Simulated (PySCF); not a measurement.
Level of theory: PBE0-D4/def2-TZVP (PySCF 2.14.0).

```python
import json, numpy as np
from pyscf import gto, dft
from fastk import lowrank_exchange
atoms = """
Si     1.952630    -0.023676    -0.081834
B      0.002916     0.186552    -0.065351
Si    -1.954605     0.083683     0.001143
H      2.204489    -0.885283     1.112359
H      2.495484    -0.712702    -1.286337
H      2.699156     1.253614     0.088345
H     -2.584637    -0.573184    -1.178727
H     -2.621500     1.400082     0.200776
H     -2.202865    -0.763746     1.205996
"""
def scf(charge, spin, dm0=None):
    mol = gto.M(atom=atoms, basis='def2-tzvp', ecp={}, charge=charge, spin=spin, verbose=4, max_memory=3780)
    mf = dft.KS(mol, xc='pbe0').density_fit(auxbasis="def2-universal-jkfit")
    mf.disp = 'd4'
    mf.grids.level = 3
    mf.conv_tol = 1e-8
    mf.max_cycle = 60
    mf.kernel(dm0)
    if not mf.converged:
        mf = mf.newton().run(mf.mo_coeff, mf.mo_occ).undo_soscf()
    return mf
mf = scf(0, 1)
lowrank_exchange(mf)  # same exchange matrices as the stock routine, built faster for response steps
mo, _, stable, _ = mf.stability(return_status=True)
if not stable:
    mf.kernel(mf.make_rdm1(mo, mf.mo_occ))
e, occ = np.ravel(mf.mo_energy), np.ravel(mf.mo_occ)
ev = 27.211386245988
occupied, empty = np.sort(e[occ > 0]) * ev, np.sort(e[occ == 0]) * ev
print("highest occupied levels (eV):", np.round(occupied[-6:], 3))
print("lowest empty levels (eV):", np.round(empty[:6], 3))
res = dict(converged=bool(mf.converged), energy=mf.e_tot, dispersion=float(mf.get_dispersion()) if mf.do_disp() else 0.0, nlc=bool(mf.do_nlc()), nao=mf.mol.nao, cycles=mf.cycles,
           occupied=occupied[-8:].tolist(), empty=empty[:8].tolist(), dipole=mf.dip_moment().tolist(), s2=float(mf.spin_square()[0]),
           mulliken=mf.mulliken_pop(verbose=3)[1].tolist(), meta_lowdin=mf.mulliken_meta(verbose=3)[1].tolist())
res["spin_pop"] = mf.mulliken_spin_pop(verbose=3)[1].tolist()
json.dump(res, open("result.json", "w"))
```

Output (fastk is a local helper that only speeds up exchange builds; the second block of atomic charges is the meta-Löwdin one):

```
nuclear repulsion = 111.512963609624
number of shells = 61
number of NR pGTOs = 220
number of NR cGTOs = 141
basis = def2-tzvp
ecp = {}

******** <class 'pyscf.df.df_jk.DFUKS'> ********
method = DFUKS
initial guess = minao
damping factor = 0
level_shift factor = 0
DIIS = <class 'pyscf.scf.diis.CDIIS'>
diis_start_cycle = 1
diis_space = 8
diis_damp = 0
SCF conv_tol = 1e-08
SCF conv_tol_grad = None
SCF max_cycles = 60
direct_scf = False
number electrons alpha = 20  beta = 19
XC library pyscf.dft.libxc version 7.1.2
    S. Lehtola, C. Steigemann, M. J. T. Oliveira, and M. A. L. Marques,  SoftwareX 7, 1–5 (2018)
XC functionals = pbe0
    C. Adamo and V. Barone,  J. Chem. Phys. 110, 6158 (1999)
    M. Ernzerhof and G. E. Scuseria,  J. Chem. Phys. 110, 5029 (1999)
radial grids:
    Treutler-Ahlrichs [JCP 102, 346 (1995); DOI:10.1063/1.469408] (M4) radial grids

becke partition: Becke, JCP 88, 2547 (1988); DOI:10.1063/1.454033
grids dens level: 3
symmetrized grids: False
small_rho_cutoff = 0
tot grids = 111256
******** <class 'pyscf.df.df.DF'> ********
auxbasis = def2-universal-jkfit
Calc dispersion correction with DFTD4.
Parameters: xc=pbe0, atm=True
init E= -606.869272724741
  alpha nocc = 20  HOMO = -0.153974455004762  LUMO = -0.145421505925488
  beta  nocc = 19  HOMO = -0.316616395292497  LUMO = -0.153974455004761

WARN: HOMO -0.153974455004762 >= LUMO -0.153974455004761

cycle= 1 E= -607.059631472166  delta_E= -0.19  |g|= 0.105  |ddm|= 1.52
  alpha nocc = 20  HOMO = -0.206538130195979  LUMO = -0.085248368842727
  beta  nocc = 19  HOMO = -0.314032754443351  LUMO = -0.103813522556504
  HOMO = -0.206538130196  LUMO = -0.103813522557  gap/eV = 2.79528
cycle= 2 E= -607.066697503153  delta_E= -0.00707  |g|= 0.037  |ddm|= 0.158
  alpha nocc = 20  HOMO = -0.203098044553359  LUMO = -0.0748253582829896
  beta  nocc = 19  HOMO = -0.310718078739948  LUMO = -0.0959523982308053
  HOMO = -0.203098044553  LUMO = -0.0959523982308  gap/eV = 2.91558
cycle= 3 E= -607.067282678839  delta_E= -0.000585  |g|= 0.0152  |ddm|= 0.0385
  alpha nocc = 20  HOMO = -0.210874463241208  LUMO = -0.0784940585142575
  beta  nocc = 19  HOMO = -0.31617432435187  LUMO = -0.101286270961539
  HOMO = -0.210874463241  LUMO = -0.101286270962  gap/eV = 2.98205
cycle= 4 E= -607.067470206241  delta_E= -0.000188  |g|= 0.00716  |ddm|= 0.0263
  alpha nocc = 20  HOMO = -0.209207911604516  LUMO = -0.0755831817805657
  beta  nocc = 19  HOMO = -0.314375167385712  LUMO = -0.0988937753675376
  HOMO = -0.209207911605  LUMO = -0.0988937753675  gap/eV = 3.00180
cycle= 5 E= -607.067515736506  delta_E= -4.55e-05  |g|= 0.0009  |ddm|= 0.00816
  alpha nocc = 20  HOMO = -0.209466907217788  LUMO = -0.0754042865152744
  beta  nocc = 19  HOMO = -0.3143687969071  LUMO = -0.0988654659794221
  HOMO = -0.209466907218  LUMO = -0.0988654659794  gap/eV = 3.00962
cycle= 6 E= -607.067516921806  delta_E= -1.19e-06  |g|= 0.000446  |ddm|= 0.00221
  alpha nocc = 20  HOMO = -0.209440675460028  LUMO = -0.0753381379236764
  beta  nocc = 19  HOMO = -0.314335256409999  LUMO = -0.0987914140086854
  HOMO = -0.20944067546  LUMO = -0.0987914140087  gap/eV = 3.01092
cycle= 7 E= -607.067517113461  delta_E= -1.92e-07  |g|= 0.000106  |ddm|= 0.00054
  alpha nocc = 20  HOMO = -0.209457839143411  LUMO = -0.0753539941060808
  beta  nocc = 19  HOMO = -0.314348312907342  LUMO = -0.0987987994751478
  HOMO = -0.209457839143  LUMO = -0.0987987994751  gap/eV = 3.01119
cycle= 8 E= -607.06751713145  delta_E= -1.8e-08  |g|= 2.89e-05  |ddm|= 0.000208
  alpha nocc = 20  HOMO = -0.209452906833649  LUMO = -0.0753501413859023
  beta  nocc = 19  HOMO = -0.314338987266321  LUMO = -0.0987925610381346
  HOMO = -0.209452906834  LUMO = -0.0987925610381  gap/eV = 3.01122
cycle= 9 E= -607.067517136148  delta_E= -4.7e-09  |g|= 1.95e-05  |ddm|= 0.000108
  alpha nocc = 20  HOMO = -0.209455277997696  LUMO = -0.0753526302477852
  beta  nocc = 19  HOMO = -0.314342105013074  LUMO = -0.0987950422273425
  HOMO = -0.209455277998  LUMO = -0.0987950422273  gap/eV = 3.01122
Extra cycle  E= -607.067517139291  delta_E= -3.14e-09  |g|= 1.69e-05  |ddm|= 8.22e-05
converged SCF energy = -607.067517139291  <S^2> = 0.75546006  2S+1 = 2.0054526
uhf_internal: lowest eigs of H = [0.0162464  0.18398961 0.31201743]
<class 'pyscf.df.df_jk.DFUKS'> wavefunction is stable in the internal stability analysis
highest occupied levels (eV): [-9.839 -9.82  -9.702 -8.741 -8.554 -5.7  ]
lowest empty levels (eV): [-3.029 -2.688 -2.05   0.651  0.837  0.869]
Calc dispersion correction with DFTD4.
Parameters: xc=pbe0, atm=True
Dipole moment(X, Y, Z, Debye): -0.00296,  0.08063, -0.19822
 ** Mulliken atomic charges   ( Nelec_alpha | Nelec_beta ) **
charge of  0Si =      0.00957  (     6.99273      6.99770 )
charge of  1B =      0.05260  (     2.92945      2.01794 )
charge of  2Si =      0.00967  (     6.99266      6.99767 )
charge of  3H =     -0.00846  (     0.50262      0.50584 )
charge of  4H =     -0.01442  (     0.52211      0.49230 )
charge of  5H =     -0.01305  (     0.51786      0.49519 )
charge of  6H =     -0.01441  (     0.52210      0.49231 )
charge of  7H =     -0.01305  (     0.51784      0.49521 )
charge of  8H =     -0.00845  (     0.50262      0.50583 )
 ** Mulliken pop alpha/beta on meta-lowdin orthogonal AOs **
 ** Mulliken atomic charges   ( Nelec_alpha | Nelec_beta ) **
charge of  0Si =      0.33012  (     6.82408      6.84580 )
charge of  1B =     -0.22983  (     3.07180      2.15802 )
charge of  2Si =      0.33015  (     6.82405      6.84580 )
charge of  3H =     -0.05657  (     0.52710      0.52946 )
charge of  4H =     -0.08047  (     0.55895      0.52152 )
charge of  5H =     -0.07818  (     0.55399      0.52420 )
charge of  6H =     -0.08046  (     0.55894      0.52152 )
charge of  7H =     -0.07817  (     0.55396      0.52421 )
charge of  8H =     -0.05659  (     0.52712      0.52947 )
 ** Mulliken Spin Density (per atom)  **
spin density of  0 Si =     -0.00497
spin density of  1 B =      0.91151
spin density of  2 Si =     -0.00502
spin density of  3 H =     -0.00322
spin density of  4 H =      0.02981
spin density of  5 H =      0.02267
spin density of  6 H =      0.02980
spin density of  7 H =      0.02264
spin density of  8 H =     -0.00321
```

Cost: roughly 110 core-seconds.
